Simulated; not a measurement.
Level of theory: the program with PBE0/cc-pVTZ // B3LYP-D3(BJ)/def2-TZVP.

Input:
```yaml
crystal:
  periodic: [false, false, false]
  atoms:
    - { symbol: O, position_ang: [2.065773, -0.395658, 0.047513] }
    - { symbol: Ge, position_ang: [0.82649, 0.915627, -0.014134] }
    - { symbol: Al, position_ang: [-1.486058, 0.035324, 0.084567] }
    - { symbol: H, position_ang: [2.886719, -0.211178, -0.421943] }
    - { symbol: H, position_ang: [-1.720212, -1.519837, 0.195593] }
    - { symbol: H, position_ang: [-2.572713, 1.175722, 0.108406] }
basis:
  gaussian: { orbitals: cc-pVTZ }
hamiltonian:
  xc: pbe0
magnetization:
  spin_polarized: true
  initial_magnetization: 2
```

Output:

```
WARN dft: RAYON_NUM_THREADS=2 ignored (pool sized by the plan → 2); use --threads N
Functional definition: PBE0
1046 factors; their error is unknown
mean field evaluation 1: about -65194.1975 eV, gradient 3.9e1 eV
mean field evaluation 2: about -65151.7159 eV, gradient 1.0e2 eV
mean field evaluation 4: about -65199.2251 eV, gradient 4.0e0 eV
mean field evaluation 8: about -65199.5528 eV, gradient 2.5e-1 eV
mean field evaluation 16: about -65199.5530 eV, gradient 1.2e-4 eV
mean field -65199.55297424 eV, -2396.0393779590 hartree, gradient 4.9e-5 eV, S^2 2.005198; 0 other end points of the search recorded, 0 dependent functions left out
reference -65199.55300879 eV, -2396.0393792287 hartree; 29, 27 occupied and 120, 122 virtual orbitals, 1046 factors
Total energy: -65199.55300879 eV, -2396.0393792287 hartree
```
